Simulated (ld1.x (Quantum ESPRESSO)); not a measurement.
**boron: TM pseudisation with LDA (PZ), scalar-relativistic reference atom.**

* Element: boron
* Generator: ld1.x (Quantum ESPRESSO) 7.5
* Type: norm-conserving Troullier–Martins (Kleinman–Bylander form)
* Functional: LDA (PZ)
* Relativity: scalar-relativistic
* Frozen core: [He]
* Valence charge: 3
* Reference configuration: 2s2 2p1
* Partial waves: 2s (bound): rc 1.15 bohr; 2p (bound): rc 3.85 bohr
* Local potential: all-electron potential smoothed inside 1.05 bohr (lloc = -1)
* Core correction: none

All-electron outer shells of the reference configuration (LDA (PZ), scalar-relativistic, ld1.x):

```json
{"shell": "1s", "level (eV)": "-178.66", "outermost node (bohr)": "–", "outermost maximum (bohr)": "0.21"}
{"shell": "2s", "level (eV)": "-9.39", "outermost node (bohr)": "0.46", "outermost maximum (bohr)": "1.52"}
{"shell": "2p", "level (eV)": "-3.72", "outermost node (bohr)": "–", "outermost maximum (bohr)": "1.55"}
```

Problem. Estimate the cutoffs (Ry, on a coarse ladder) from which the occupation-weighted sum of valence levels, in a spherical-Bessel basis at the reference potential, stays within 10 and 1 mRy of its value at 400 Ry.

Solution. 21 Ry and 55 Ry.

Problem. Does the potential have ghost states?

Solution. No extra level below or beside the all-electron valence levels (s, p, d, f tested).

Problem. Which valence shell sets the plane-wave cutoff?

Solution. 2s: its level needs 50 Ry to come within 1 mRy, against 10 Ry for 2p.

Problem. Tests: 2s2 2p0; 2s1 2p0; 2s2 2p0.5; 2s2 2p1.3; 2s1 2p1; 2s1 2p2; 2s0 2p3. Which has the largest error in its energy relative to the reference configuration, and how large is it?

Solution. 2s1 2p0, with +604 meV (all-electron minus pseudo) on +33.63 eV.

Run time: the calculation behind this took 1.1 s on one thread (processor not recorded).
